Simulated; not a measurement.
The numbers below are computed, except where a source is named.
Problem. These are the eigenvalues of the occupied orbitals of an atom or ion with whole-number occupations (eV). Level of theory: Dirac Kohn-Sham, PBE, spin-unpolarised, spherical densities, finite nucleus; Fermi nuclear charge, rms radius of each element as measured or else 0.836 A^(1/3) + 0.57 fm (a radial shooting solver on a logarithmic mesh with Libxc functionals).

| orbital | eigenvalue |
|---|---|
| 1s1/2 | -106755.9 |
| 2s1/2 | -19687.67 |
| 2p1/2 | -18978.89 |
| 2p3/2 | -15729.37 |
| 3s1/2 | -4907.308 |
| 3p1/2 | -4581.938 |
| 3p3/2 | -3839.978 |
| 3d3/2 | -3312.648 |
| 3d5/2 | -3159.543 |
| 4s1/2 | -1217.818 |
| 4p1/2 | -1072.097 |
| 4p3/2 | -882.0578 |
| 4d3/2 | -646.5890 |
| 4d5/2 | -611.3493 |
| 4f5/2 | -302.8036 |
| 4f7/2 | -293.9289 |
| 5s1/2 | -259.7260 |
| 5p1/2 | -204.8195 |
| 5p3/2 | -162.2614 |
| 5d3/2 | -82.0590 |
| 5d5/2 | -75.9207 |
| 6s1/2 | -39.9766 |
| 6p1/2 | -25.1036 |
| 6p3/2 | -18.7549 |
| 6d3/2 | -3.5812 |
| 5f5/2 | -0.3347 |

Which element is it, and in what charge state? The configuration may be excited. Open shells, if any, fill j = l - 1/2 first.

Solution. Z = 89, actinium, charge 0: Ac in [Rn] 5f2 6d1. The list shows which subshells hold electrons but not how many an open one holds; the 1s level, -3923.2 hartree, gives Z - s = 88.6 by -(Z - s)^2/2, which with screening and relativity narrows Z to a few neighbours, and the depths of the outer levels then fix element, charge and occupations together.

The calculation behind this needed 0.91 s on one thread (processor not recorded).
